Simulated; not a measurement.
The nuclear charge of neutral copernicium is varied continuously with 112 electrons held in [Rn] 5f14 6d10 7s2 (a fixed model configuration). Calculated with a radial shooting solver on a logarithmic mesh with Libxc functionals: scalar-relativistic Kohn-Sham, PBEsol, spin-polarised, spherical densities, point nucleus. By the Hellmann-Feynman theorem dE/dZ = E(electron-nucleus)/Z, the electronic potential at the nucleus. The scalar-relativistic energy here is not variational (the density holds large components alone), so the two differ by a part that grows with Z.

| Z | E (hartree) | E(electron-nucleus)/Z (hartree) | HOMO | e(HOMO) (eV) | <r> HOMO (bohr) |
|---|---|---|---|---|---|
| 111.8 | -46828.4899 | -1126.38 | 6d | -6.003 | 1.785 |
| 112 | -47059.5254 | -1130.90 | 6d | -8.051 | 1.753 |
| 112.2 | -47291.5246 | -1135.46 | 6d | -10.188 | 1.724 |
| 112.4 | -47524.4939 | -1140.04 | 6d | -12.408 | 1.697 |

The central difference of E at Z = 112 is -1157.587 hartree, to compare with the third column; the second derivative is -24.1 hartree.

Cost: 4 timed runs behind this took 0.44 to 0.45 s of wall time each, on one thread (processor not recorded).
